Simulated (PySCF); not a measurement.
Dipole moment and polarisability of `N#C/C(F)=C(\F)[SiH3]`

Species: C3H3F2NSi.
Cartesian coordinates in Å at the GFN2-xTB level; atoms count from 1:
```xyz
10
C3H3F2NSi angstrom
N      3.561    0.113    0.299
C      2.451    0.189    0.026
C      1.075    0.267   -0.287
F      0.762    0.939   -1.417
C      0.062   -0.254    0.418
F      0.352   -0.925    1.542
Si    -1.777   -0.105   -0.074
H     -2.075    1.324   -0.119
H     -1.903   -0.731   -1.387
H     -2.499   -0.813    0.977
```

Level: wB97X-D/def2-SVPD (PySCF), static field, nuclei fixed, core orbitals frozen in the response. The polarisability tensor in these axes (au):

```
x   101.16   4.74  -0.69
y     4.74  53.21  -4.87
z    -0.69  -4.87  57.59
```

Question: What are the eigenvalues, a third of the trace, and Δα (Δα² = ½Σ(αi − αj)² over the three pairs)?

Answer: Principal values 49.80, 60.50 and 101.65 au; mean 70.65 au = 10.47 Å³ = 11.65 × 10⁻⁴⁰ C²·m²/J; Δα = 47.41 au (67 % of the mean).

Question: What is the dipole moment, and where does it point?

Answer: (-4.24, -0.03, -0.53) D, 4.27 D in size, pointing from the negative to the positive side. Measured along this direction, the outermost atoms are N1 at the negative end and H10 at the positive end.

Question: Rayleigh depolarisation ratio (linearly polarised light, static tensor)?

Answer: ρ = 3Δα²/(45ᾱ² + 4Δα²) = 6744.0/(224621 + 8992.0) = 0.0289.

Question: Orientational against electronic polarisability at 298 K (dilute gas, rigid molecules)?

Answer: In Gaussian units μ²/3kT = 147.95 Å³ against 10.47 Å³, a ratio of 14.13; the Debye molar polarisation (4π/3)N_A(α + μ²/3kT) is 399.6 cm³/mol, leaving out the vibrational part.

Question: What are the principal values of the traceless quadrupole moment, Θ = ½Σq(3rr − r²1), about the centre of nuclear charge?

Answer: -6.18, 0.49, 5.70 D·Å. The values depend on the origin, since the dipole doesn't vanish. The electronic extent ⟨r²⟩ about the same centre is 1005 bohr², a root-mean-square distance of 2.17 Å for the 60 electrons.

Question: Find the Langevin capture rate constant for NH4+ (18.034 u) meeting this molecule (119.000 u), k = 2.342 × 10⁻⁹ cm³/s × √(α in Å³ / reduced mass in u).

Answer: The reduced mass is 15.66 u, so k = 1.91 × 10⁻⁹ cm³/s. The formula leaves out the permanent dipole, which adds to the capture rate.

Geometry: GFN2-xTB; no solvent, vibrations or thermal averaging.

Timing: the TDDFT wB97X-D/def2-SVPD run behind this (10 atoms in its input) needed 29 s (wall time) on one thread of Arm Neoverse V1, with a peak memory of 0.72 GiB. The host was shared with other jobs, which can slow a run.
